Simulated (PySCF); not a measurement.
**Spin states and ions at one geometry of [Bi(CCH)3]2+**

PySCF 2.14.0, RKS BP86, Bi def2-SVP with ECP60, C def2-SVP, H def2-SVP; non-relativistic Hamiltonian with scalar-relativistic core potentials where named; density fitting; no spin-orbit coupling; singlets restricted, open shells unrestricted. The geometry is relaxed for charge +2, singlet, vacuum:

```xyz
10

Bi    0.0000    0.0000   -0.7903
C     2.0684    0.0000   -0.7872
C     3.3037    0.0001   -0.7889
H     4.4013    0.0001   -0.7893
C    -1.0342    1.7913   -0.7872
C    -1.6519    2.8610   -0.7889
H    -2.2007    3.8116   -0.7893
C    -1.0342   -1.7913   -0.7872
C    -1.6518   -2.8611   -0.7889
H    -2.2006   -3.8117   -0.7893
```

Energies count from the relaxed state; an electron taken off or put on is at rest in vacuum. Charges and spins are Mulliken's.

Order these states by energy, lowest first.
A. charge +1, doublet, vacuum
B. charge +3, doublet, vacuum
C. charge +2, triplet, vacuum
D. charge +2, singlet, vacuum

A (-12.47 eV), D (0.00 eV), C (2.13 eV), B (19.54 eV).

How do charge and spin on the first atom follow?


```json
{"state": "charge +2, singlet, vacuum", "spin squared": "0.00", "charge on Bi1 (e)": "1.26", "spin on Bi1 (e)": "0.00", "dipole about the centre of mass (D)": "0.01"}
{"state": "charge +2, triplet, vacuum", "spin squared": "2.01", "charge on Bi1 (e)": "1.05", "spin on Bi1 (e)": "0.69", "dipole about the centre of mass (D)": "0.02"}
{"state": "charge +3, doublet, vacuum", "spin squared": "0.75", "charge on Bi1 (e)": "1.43", "spin on Bi1 (e)": "-0.06", "dipole about the centre of mass (D)": "0.01"}
{"state": "charge +1, doublet, vacuum", "spin squared": "0.76", "charge on Bi1 (e)": "0.88", "spin on Bi1 (e)": "0.71", "dipole about the centre of mass (D)": "0.01"}
```

With an electron taken off (doublet) the charges change, summed by element, by Bi +0.17 e, C +0.66 e, H +0.17 e. The vertical ionisation energy is 19.54 eV, against −ε(HOMO) = 17.03 eV of the relaxed state. The level lies 2.5 eV too high, as is usual for semilocal functionals and global hybrids, which keep a self-interaction error.

With an electron put on (doublet) the charges change, summed by element, by Bi -0.38 e, C -0.44 e, H -0.18 e. The vertical electron affinity is 12.47 eV, against −ε(LUMO) = 14.92 eV of the relaxed state.

Open shells may have lower solutions than those found. Hard to converge, so the more doubtful: charge +2, triplet, vacuum; charge +3, doublet, vacuum.

Cost: 5 timed runs behind this (inputs of 10 atoms) took 8.7 s to 2.2 min of wall time each (median 41 s), on 2 threads of Arm Neoverse V1. The hosts were shared, so the times are rough.
